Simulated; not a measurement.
Ac3+, 86 electrons, occupied as [Rn].

Calculated with a radial shooting solver on a logarithmic mesh with Libxc functionals: scalar-relativistic Kohn-Sham, PBE, spin-unpolarised, spherical densities, finite nucleus; Fermi nuclear charge, rms radius 5.6697 fm.

Energy parts (eV):
part                       energy
total                  -699066.04
kinetic                 810606.27
electron-nucleus      -1757847.38
Hartree                 260258.31
exchange-correlation    -12083.23

Orbitals (lengths in bohr, moments of r in powers of bohr; r(max) is where P^2 peaks):
orbital  occ.  eigenvalue (eV)    r(max)      <r^2>
1s          2        -107011.7  0.008618  0.0002873
2s          2        -19775.73   0.05080   0.004311
2p          6        -16620.79   0.04303   0.003791
3s          2        -4948.346    0.1435    0.02761
3p          6        -4064.249    0.1455    0.02926
3d         10        -3255.297    0.1188    0.02431
4s          2        -1246.051    0.3204     0.1287
4p          6        -956.7101    0.3409     0.1492
4d         10        -651.3592    0.3445     0.1639
4f         14        -322.8583    0.3020     0.1687
5s          2        -284.4346    0.6741     0.5701
5p          6        -197.1058    0.7485     0.7262
5d         10        -102.0429    0.8565      1.048
6s          2         -62.1144     1.461      2.814
6p          6         -41.2483     1.736      4.130

The highest occupied level is 6p at -41.248 eV. Summed over all electrons, <r^2> = 52.04 bohr^2, which gives a Langevin (diamagnetic) susceptibility term of -41.2 x 10^-6 cm^3/mol.

The calculation behind this took 0.16 s on one thread (processor not recorded).
